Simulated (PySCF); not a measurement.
AlMe2(nacnacMe), C9H19AlN2.
Geometry (PBE0-D3(BJ)/def2-SVP, Å), atoms numbered from 1 in this order:
```
atom  x, y, z in Å
Al1    0.999    0.016    0.805
C2     0.778    0.031    2.770
H3    -0.281    0.094    3.073
H4     1.298    0.888    3.235
H5     1.197   -0.872    3.247
C6     2.855    0.033    0.125
H7     3.422   -0.861    0.439
H8     3.426    0.900    0.502
H9     2.899    0.072   -0.977
N10   -0.034    1.428   -0.004
C11    0.378    2.771    0.346
C12   -1.057    1.242   -0.828
C13   -1.771    2.439   -1.388
C14   -1.521   -0.027   -1.216
C15   -1.019   -1.280   -0.822
C16   -1.693   -2.500   -1.383
N17    0.006   -1.431    0.007
C18    0.459   -2.760    0.361
H19    0.700    3.357   -0.532
H20    1.235    2.722    1.034
H21   -0.417    3.339    0.859
H22   -2.192    3.059   -0.581
H23   -1.078    3.082   -1.954
H24   -2.588    2.139   -2.055
H25   -2.367   -0.041   -1.902
H26   -2.515   -2.227   -2.055
H27   -2.097   -3.132   -0.577
H28   -0.976   -3.121   -1.944
H29    0.821   -3.330   -0.513
H30   -0.327   -3.359    0.853
H31    1.298   -2.683    1.068
```

NICS = −σ at a ghost point: NICS(0) at the centroid of the ring atoms, NICS(1) 1 Å to either side along the normal of their mean plane, zz for the tensor component along that normal. Level: GIAO B3LYP/pcSseg-1 (pcSseg-2 on Al) (PySCF, non-relativistic, gas phase) on the PBE0-D3(BJ)/def2-SVP geometry, one conformer.

Ring bond lengths (Å): Al1–N10 1.927, N10–C12 1.327, C12–C14 1.406, C14–C15 1.406, C15–N17 1.327, N17–Al1 1.928.

Task: What do the NICS probes read (ppm)?

Result: 
```tsv
ring	type	NICS(0)	NICS(1), two faces	NICS(1)zz, two faces	rms pucker (Å)	centre to ring atoms, mean (Å)
Al1–N10–C12–C14–C15–N17	6-membered ring with Al and 2 N	1.9	-0.1 / -0.1	4.4 / 4.4	0.00	1.54
```

Task: What can be read from them?

Result: 
- Al1–N10–C12–C14–C15–N17: mean NICS(1)zz 4.4 ppm, deshielded. Al1 has four or more neighbours; no verdict on aromaticity is drawn.

Task: How do the values depend on the level or the medium?

Result: 
| level | NICS(0), Al1–N10–C12–C14–C15–N17 | mean NICS(1)zz, Al1–N10–C12–C14–C15–N17 |
| --- | --- | --- |
| B3LYP/pcSseg-1 (pcSseg-2 on Al), gas | 1.9 | 4.4 |
| PBE/pcSseg-1 (pcSseg-2 on Al), gas | 2.1 | 4.8 |
| PBE0/pcSseg-1 (pcSseg-2 on Al), gas | 1.9 | 4.4 |

The geometry is the same throughout.

Wall times with 31 atoms in the input: B3LYP/pcSseg-1 Al:pcSseg-2 NMR shielding, 38 s; PBE/pcSseg-1 Al:pcSseg-2 NMR shielding, 50 s; PBE0/pcSseg-1 Al:pcSseg-2 NMR shielding, 55 s. They ran on 2 threads of AMD EPYC 9R45. This isn't a like-for-like benchmark. The machines were shared, so the times are rough.
